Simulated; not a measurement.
Start from `[CH3][Al]([CH3])[OH]` and change one element to get `[CH3][In]([CH3])[OH]`.

PBE0-D4/def2-TZVP geometries, multiplicity 1. Each molecule was computed in one conformer, which needn't be the lowest.

Elements past krypton have def2 core potentials.

```tsv
property	`[CH3][Al]([CH3])[OH]`
HOMO–LUMO gap (B3LYP/def2-TZVPP) / eV	7.25
HOMO energy (PBE/def2-TZVPP) / eV	-6.33
HOMO–LUMO gap (ωB97M-V/def2-TZVPP) / eV	11.39
size of the dipole moment (ωB97M-V/def2-TZVPP) / D	1.28
size of the dipole moment (B3LYP/def2-TZVPP) / D	1.28
HOMO energy (B3LYP/def2-TZVPP) / eV	-7.41
```

Question: What does the change do to each property? (Best estimate.)

Answer: Computed: 
```json
{"property": "HOMO–LUMO gap (B3LYP/def2-TZVPP) / eV", "`[CH3][In]([CH3])[OH]`": "6.23", "shift": "-1.02"}
{"property": "HOMO energy (PBE/def2-TZVPP) / eV", "`[CH3][In]([CH3])[OH]`": "-6.19", "shift": "0.14"}
{"property": "HOMO–LUMO gap (ωB97M-V/def2-TZVPP) / eV", "`[CH3][In]([CH3])[OH]`": "10.25", "shift": "-1.14"}
{"property": "size of the dipole moment (ωB97M-V/def2-TZVPP) / D", "`[CH3][In]([CH3])[OH]`": "2.41", "shift": "1.13"}
{"property": "size of the dipole moment (B3LYP/def2-TZVPP) / D", "`[CH3][In]([CH3])[OH]`": "2.38", "shift": "1.10"}
{"property": "HOMO energy (B3LYP/def2-TZVPP) / eV", "`[CH3][In]([CH3])[OH]`": "-7.21", "shift": "0.20"}
```

With PBE0 the HOMO rises by 0.19 eV and the LUMO falls by 0.78 eV, so the gap narrows by about 0.97 eV. PBE moves the HOMO by 0.14 eV and ωB97M-V by 0.24 eV. Dipoles are sizes alone; their direction can turn.

B3LYP here is the variant with VWN-RPA as its local correlation; programs differ in this.

Positive LUMOs are unbound, so they and the gaps depend on the basis.

Wall-clock times of runs on species here (11 atoms): PBE0-D4/def2-TZVPP single point (2 runs), 2.1 to 6.5 s each; B97M-V/def2-TZVPP single point (2 runs), 4.8 to 21 s each; wB97M-V/def2-TZVPP single point (2 runs), 6 to 25 s each; PBE0-D4/def2-TZVP relaxation (2 runs), 39 s to 1.9 min each; PBE0-D4/def2-TZVP vibrational analysis (2 runs), 97 s to 4.7 min each. They ran on 2 to 4 threads (processor not recorded). The program was a development build.
